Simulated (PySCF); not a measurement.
Ligands exchanged one at a time, In CH3-N(CH3)2. Isolated molecules, 0 K electronic values unless said otherwise. One relaxed conformer stands for each flexible species; it need not be the lowest. Strings in code marks are SMILES.

The four lowest singlet excitations (Tamm–Dancoff). Method: PBE-D3(BJ)/def2-TZVP // B3LYP-D3(BJ)/def2-SVP (PySCF 2.14.0). Excitations are Tamm–Dancoff values on a coarser integration grid. The basis has no diffuse functions, so Rydberg states are missing or too high.

| state | energy (eV) | wavelength (nm) | oscillator strength |
|---|---|---|---|
| S1 | 3.56 | 348 | 0.012 |
| S2 | 3.85 | 322 | 0.153 |
| S3 | 4.60 | 269 | 0.000 |
| S4 | 4.79 | 259 | 0.003 |

Question: Which member gives these states?
(A) `C[N](C)[In]([CH3])[N](C)C` (C–N–In–N torsion 13°, N–In–N–C torsion 11°)
(B) `C[N](C)[In]([N](C)C)[N](C)C`
(C) `[CH3][In]([CH3])[CH3]`
(D) `C[N](C)[In]([CH3])[CH3]` (C–N–In–C torsion 180°)

Answer: D, `C[N](C)[In]([CH3])[CH3]` (C–N–In–C torsion 180°)
